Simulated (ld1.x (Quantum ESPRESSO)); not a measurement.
Scattering properties, TM semilocal potential for bromine

Br (Z = 35), norm-conserving Troullier–Martins (semilocal form), made with ld1.x (Quantum ESPRESSO) 7.5 (PBE, scalar-relativistic). Core [Ar] 3d10, reference 4s2 4p5. Waves: 4s (bound): rc 1.15 bohr; 4p (bound): rc 1.30 bohr; 4d channel at 0.5 Ry: rc 1.30 bohr. Local part: the d channel. Core correction: a·sin(br)/r model core inside 1.15 bohr.

The phase is arctan(r·u′/u) with u = r·R(r), unwrapped; energies in Ry, scanned from -3 to 5 Ry. A pole is an energy at which the radial function vanishes at the test radius. The pseudo phase is shifted by a multiple of π to meet the all-electron one at the reference energy, and phase errors are pseudo minus all-electron; the curves can meet again beyond the range given. Levels narrower than the energy grid can be missing from the lists of poles.

Problem. For each channel, where are the poles, and over which energies does the pseudopotential scatter like the atom?

Solution.

```tsv
channel	radius (bohr)	reference energy (Ry)	poles, all-electron	poles, pseudo	unbroken range about the reference energy with phases within 0.05 rad	phase error 1 Ry above the reference energy (rad)
s	1.40	-1.48	none	4.97	below 3.2	-0.009
p	1.40	-0.58	none	none	below 1.8	-0.011
d	1.40	0.50	none	3.46	-2.4 to 1.6	-0.041
```

Phases in the d channel:

| E (Ry) | all-electron | pseudo |
| --- | --- | --- |
| -3.00 | 1.328 | 1.259 |
| -2.76 | 1.313 | 1.253 |
| -2.52 | 1.298 | 1.246 |
| -2.28 | 1.284 | 1.239 |
| -2.04 | 1.271 | 1.232 |
| -1.80 | 1.257 | 1.223 |
| -1.56 | 1.243 | 1.214 |
| -1.32 | 1.229 | 1.205 |
| -1.08 | 1.214 | 1.194 |
| -0.84 | 1.198 | 1.183 |
| -0.60 | 1.181 | 1.170 |
| -0.36 | 1.164 | 1.156 |
| -0.12 | 1.144 | 1.140 |
| 0.12 | 1.123 | 1.121 |
| 0.36 | 1.100 | 1.100 |
| 0.60 | 1.075 | 1.075 |
| 0.84 | 1.047 | 1.044 |
| 1.08 | 1.016 | 1.007 |
| 1.32 | 0.980 | 0.958 |
| 1.56 | 0.940 | 0.891 |
| 1.80 | 0.894 | 0.794 |
| 2.04 | 0.842 | 0.640 |
| 2.28 | 0.780 | 0.370 |
| 2.52 | 0.709 | -0.117 |
| 2.76 | 0.625 | -0.746 |
| 3.00 | 0.528 | -1.190 |
| 3.24 | 0.414 | -1.435 |
| 3.48 | 0.285 | -1.579 |
| 3.72 | 0.139 | -1.675 |
| 3.96 | -0.017 | -1.744 |
| 4.20 | -0.178 | -1.799 |
| 4.44 | -0.337 | -1.845 |
| 4.68 | -0.484 | -1.885 |
| 4.92 | -0.617 | -1.923 |

Timing: the run behind this needed 1.6 s on one thread (processor not recorded).
